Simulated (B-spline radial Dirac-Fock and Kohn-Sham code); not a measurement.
## Characteristic X-ray lines: Fm⁷⁶⁺

System: Fm⁷⁶⁺ in the configuration [Ar] 3d6.

Method: relaxed Dirac-Fock hole states (ΔSCF) with Breit and QED corrections and a finite nucleus. Computed with a radial finite-basis atomic code. A line energy is the difference of two single-hole energies; the list is a selection of electric-dipole transitions between resolved j subshells. Correlation energy is missing from these numbers.

```csv
line,energy (eV),wavelength (Å)
Kβ1 (K-M3),137309.2,0.090296
Kβ3 (K-M2),135811.3,0.091292
Kα1 (K-L3),121248.8,0.10226
Kα2 (K-L2),115414.7,0.10743
Lβ3 (L1-M3),22790.6,0.54401
Lβ4 (L1-M2),21292.7,0.58228
Lη (L2-M1),20014.8,0.61946
Lℓ (L3-M1),14180.7,0.87432
```
